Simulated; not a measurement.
Polarisability of the mendelevium ion Md2+, [Rn] 5f13, at imaginary frequency. All-electron calculation, non-relativistic Kohn-Sham, PBE, spin-unpolarised, spherical densities, point nucleus; relativity is left out, which matters for an element this heavy. Program: a radial shooting solver on a logarithmic mesh with Libxc functionals. Response by self-consistent Sternheimer equations with the Hartree and adiabatic LDA kernel.

w (hartree),alpha1(iw) (bohr^3)
0.00266,8.260
0.0143,8.258
0.0360,8.250
0.0697,8.222
0.118,8.151
0.186,7.999
0.280,7.699
0.413,7.164
0.605,6.305
0.892,5.103
1.35,3.693
2.12,2.338
3.59,1.247
6.94,0.5002
17.5,0.1158

Static values: alpha1 = 8.260 bohr^3 (1.224 angstrom^3; uncoupled 17.10). C6 = 63.48, triple-dipole C9 = 366.0 atomic units. One-pole (London) frequency 4 C6 / (3 alpha1^2) = 1.241 hartree, against 1.025 for minus the highest occupied eigenvalue.

Cost: the run behind this took 0.82 s on one thread (processor not recorded).
